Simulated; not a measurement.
Reading a saddle point

A first-order saddle point of GeH₂F₄, closed shell, PBE0-D4/def2-TZVP, with one imaginary mode of 1194i cm⁻¹:

```xyz
7
angstrom
Ge -0.4109 0.0132 -0.0805
H 0.8796 0.0555 1.1214
F -0.9398 -1.4635 -0.7276
F -0.7953 1.4032 -0.9744
F -1.4387 0.1817 1.2848
H 1.3963 -0.0431 0.2977
F 1.3088 -0.1469 -0.9216
```

Basis: def2-TZVPP and def2-QZVPP; cores frozen in the correlated methods. Filled d shells of the heavier atoms are correlated. The def2 sets are not built for correlating such inner shells, so the correlated values are less sure here. Extrapolation: Hartree–Fock as exp(−7.88 √X), correlation as X^−2.97.

**Question.** Which contacts change along the imaginary mode, and what lies on either side? (A judgement: the text doesn't fix the answer.)

**Answer.** By the calculation: The step is GeHF₃ ([F][GeH]([F])[F]) + HF → GeF₄ ([F][Ge]([F])([F])[F]) + H₂, with the molecules in contact on both sides. Shortening one way: Ge1–F7, H2–H6; lengthening the same way: Ge1–H2, H6–F7.
```json
{"pair": "Ge1–F7", "one side (Å)": "3.06", "saddle (Å)": "1.92", "other side (Å)": "1.69"}
{"pair": "H2–H6", "one side (Å)": "3.07", "saddle (Å)": "0.98", "other side (Å)": "0.75"}
{"pair": "Ge1–H2", "one side (Å)": "1.51", "saddle (Å)": "1.76", "other side (Å)": "3.84"}
{"pair": "H6–F7", "one side (Å)": "0.93", "saddle (Å)": "1.23", "other side (Å)": "3.02"}
```

**Question.** Which side is lower, and how far does the saddle lie above each? (Judge from chemistry; the value comes from the calculation.)

**Answer.** The calculation gives: The side with Ge1–F7, H2–H6 short is lower by 0.037 eV; the saddle lies 2.020 eV above it and 1.982 eV above the other (CCSD(T) at an estimated basis limit (MP2 extrapolated from triple and quadruple zeta, plus CCSD(T) − MP2 in triple zeta); electronic energies).

No T1 diagnostic of these runs exceeds 0.014.

Labels in which every atom is bracketed show which atoms are joined, not bond orders.

For scale, one of the runs: CCSD(T)/def2-TZVPP, 200 basis functions, launched by `dft run in.yaml --threads 4 --pin off --events-out ev --progress --plain --max-ram 9574MiB`. Time: 2 min of wall clock on 4 CPU threads of an Arm Neoverse V2; the host was shared. Peak host memory: 2.9 GiB.
